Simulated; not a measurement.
The protactinium ion Pa21+, 70 electrons, occupied as [Xe] 4f14 5d2. Calculated with a radial shooting solver on a logarithmic mesh with Libxc functionals: Dirac Kohn-Sham, PBE, spin-unpolarised, spherical densities, point nucleus; open shells are shared between the two j in proportion to 2j + 1.

Normalised radial functions P(r) = r R(r) (large component), r in bohr:

r          4f5/2    5p3/2    5d3/2
0.001463  0.0000   0.0063   0.0002
0.002236  0.0000   0.0135   0.0005
0.003389  0.0000   0.0280   0.0012
0.005138  0.0000   0.0565   0.0031
0.007851  0.0002   0.1104   0.0084
0.0119    0.0008   0.1987   0.0223
0.01819   0.0033   0.3216   0.0585
0.02757   0.0134   0.4227   0.1399
0.04179   0.0499   0.3660   0.2934
0.06386   0.1688  -0.0121   0.4947
0.0968    0.4687  -0.5183   0.5345
0.1467    1.0221  -0.4063   0.0938
0.2242    1.6246   0.5611  -0.6601
0.3399    1.6890   0.6607  -0.5724
0.5194    1.0331  -0.8288   0.7011
0.7873    0.3208  -1.3722   1.3443
1.193     0.0362  -0.4854   0.6200
1.824     0.0008  -0.0336   0.0652
2.765     0.0000  -0.0003   0.0009

4f5/2: eigenvalue -807.61 eV, 0 radial nodes, <r> = 0.354 bohr, 90 % of the charge inside 0.547 bohr. 5p3/2: eigenvalue -600.25 eV, 3 radial nodes at r = 0.0632, 0.179, 0.420 bohr, <r> = 0.734 bohr, 90 % of the charge inside 1.03 bohr. 5d3/2: eigenvalue -504.21 eV, 2 radial nodes at r = 0.155, 0.421 bohr, <r> = 0.782 bohr, 90 % of the charge inside 1.11 bohr.

Run time: the calculation behind this took 0.19 s of wall time on one thread (processor not recorded).
